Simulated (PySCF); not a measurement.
**Substituent chemical shifts**

Parent skeleton `[F:1][CH2:2][CH:3]1[CH2:4][NH:5][SiH2:6][NH:7]1`; one hydrogen on atom 6 is replaced by X. Hydrogens on one atom are averaged.

Calculated, not measured (PySCF): NMR shieldings at PBE0/pcSseg-1/GIAO, structure optimised with GFN2-xTB. Gas phase, one computed conformer, non-relativistic, fast rotation and ring inversion assumed for equivalent nuclei.

δ = σ(ref) − σ, references computed at the same level: CFCl3 for ¹⁹F (σref 170.95); TMS for ¹³C (σref 186.93), ²⁹Si (σref 349.16), ¹H (σref 31.72); ¹⁵N (σref 267.73) vs NH3.

(1) Order these by the shift of Si6, most shielded first.
A. X = C2H5
B. X = NHCH3
C. X = vinyl
D. X = CH3
E. X = F
F. X = NHSiH3

(2) Order these by the shift of N7, most shielded first.
A. X = F
B. X = vinyl
C. X = NHSiH3
D. X = CHF2
E. X = propynyl

## Answers

(1) E (-30.1 ppm), F (-27.3 ppm), B (-24.6 ppm), C (-14.2 ppm), D (-7.5 ppm), A (-3.2 ppm).

(2) D (29.3 ppm), C (37.9 ppm), E (39.8 ppm), B (44.1 ppm), A (46.5 ppm).

Unscaled 19F shifts against computed CFCl3 carry errors that often reach 10 to 50 ppm. Experimental scales use liquid or dissolved standards, which lie at an offset from isolated NH3 (liquid NH3: subtract about 20 ppm).

Run times: 9 timed runs behind this (PBE0/pcSseg-1 NMR shielding; inputs of 16 to 23 atoms) took 43 s to 1.9 min of wall time each (median 78 s), on one thread of various Arm Neoverse and Intel Xeon processors. The hosts were shared, so the times are rough.
